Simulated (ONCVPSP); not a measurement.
**Configuration tests for einsteinium (Es) (ONCV)**

```json
{
 "Element": "einsteinium (Es)",
 "Generator": "ONCVPSP 4.0.1",
 "Type": "optimised norm-conserving Vanderbilt (ONCV)",
 "Functional": "Wu-Cohen",
 "Relativity": "scalar-relativistic",
 "Frozen core": "[Xe] 4f14 5d10",
 "Valence charge": "21",
 "Reference configuration": "5f11 6s2 6p6 7s2",
 "Partial waves": "6s+7s: rc 1.90 bohr, ncon 3, nbas 6, qcut 5.5 1/bohr, 2 projectors; 6p: rc 2.20 bohr, ncon 3, nbas 6, qcut 7.7 1/bohr, 2 projectors, debl 2.6 Ha; d scattering state at 0.35 Ha: rc 2.20 bohr, ncon 4, nbas 7, qcut 5.7 1/bohr, 2 projectors, debl 3.6 Ha; 5f: rc 1.15 bohr, ncon 4, nbas 8, qcut 14.1 1/bohr, 2 projectors, debl 1.1 Ha",
 "Local potential": "polynomial inside 0.95 bohr (lpopt 5, dvloc0 2 Ha)",
 "Core correction": "Teter function, fcfact 1.75, rcfact 1.15"
}
```

In the d channel the program set the typed energies aside and used 0.050, 3.650 Ha.

Energies are relative to the spin-unpolarised reference configuration 5f11 6s2 6p6 7s2; without spin polarisation the order of configurations can differ from experiment.

Question: Give the all-electron excitation energy and the error of the potential for: 5f11 6s2 6p6 7s1; 5f11 6s2 6p6 7s0; 5f10 6s2 6p6 7s0; 5f11 6s2 6p5 7s2.

Answer:

```csv
valence configuration,charge,ΔE all-electron (eV),error AE − PS (meV)
5f11 6s2 6p6 7s1,+1,6.661,-5.1
5f11 6s2 6p6 7s0,+2,19.002,-13
5f10 6s2 6p6 7s0,+3,45.372,+2.5
5f11 6s2 6p5 7s2,+1,29.594,-75
```

Levels in the configuration 5f11 6s2 6p6 7s0:

```json
{"level": "5f", "all-electron (eV)": "-19.042", "pseudo (eV)": "-19.063"}
{"level": "6s", "all-electron (eV)": "-72.841", "pseudo (eV)": "-72.830"}
{"level": "6p", "all-electron (eV)": "-39.122", "pseudo (eV)": "-39.115"}
```

Note: ghosts flagged at negative energy: s at -337.3 eV, p at -113.1 eV; GHOST(+) flagged for d at 83.8 eV. A true bound ghost makes a file unfit for plane-wave use.

Timing: the ONCVPSP run behind this took 6 s on one thread (processor not recorded).
